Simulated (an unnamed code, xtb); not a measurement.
One start, two levels: ClH5O2Si2 (intended: SMILES O[SiH2]O[SiH2]Cl), torsions set: O1-Si2-O3-Si4 = -120 deg, Si2-O3-Si4-Cl5 = 60 deg, H6-O1-Si2-O3 = -120 deg.

```xyz
10

O     -2.1673     0.4199     0.8533
Si    -0.5463     0.8011     0.4316
O     -0.1788     0.1689    -1.1274
Si     1.1327    -0.9246    -0.9115
Cl     0.5472    -2.4459     0.4016
H     -2.6063     1.2975     0.9862
H     -0.3343     2.2582     0.4839
H      0.3547     0.1819     1.4145
H      2.2915    -0.2244    -0.3339
H      1.5070    -1.5326    -2.1984
```
Charge 0, spin multiplicity 1.

With GFN2-xTB (xtb) the first stationary point (very flat minimum (lowest mode 12 cm⁻¹; its symmetry is not resolved)) lies 27.9 kcal/mol below the start; the intended bonds are there; point group C1.

Question: What does PBE0/def2-TZVP, restricted (unnamed code) give from the same start?

Answer: The same connectivity: the first stationary point (minimum) lies 16.3 kcal/mol below the start; the intended bonds are there; point group C1.
Bond lengths (Å): O1–Si2 1.637, O1–H6 0.958, Si2–O3 1.638, Si2–H7 1.482, Si2–H8 1.476, O3–Si4 1.621, Si4–Cl5 2.052, Si4–H9 1.477, Si4–H10 1.479; angles (°): Si2–O1–H6 118.6, O1–Si2–O3 112.1, O1–Si2–H7 110.9, O1–Si2–H8 105.7, O3–Si2–H7 105.6, O3–Si2–H8 109.7, H7–Si2–H8 113.0, Si2–O3–Si4 149.1, O3–Si4–Cl5 110.7, O3–Si4–H9 108.7, O3–Si4–H10 110.2, Cl5–Si4–H9 107.7, Cl5–Si4–H10 107.4, H9–Si4–H10 112.0. PBE0: Another start of this set ends 0.32 kcal/mol lower at this level (same bonds; that end against this one: another conformation, O–Si–O–Si torsions 37° against 66°; C1). Bonds are judged by distance (1.2 times the sum of covalent radii, 1.32 for bridging hydrogen, 1.5 where pieces are held stiffly; atoms across a flat four-ring of two O, N, S or halogen bridges, and doubly bridged s-block atoms, are not joined).
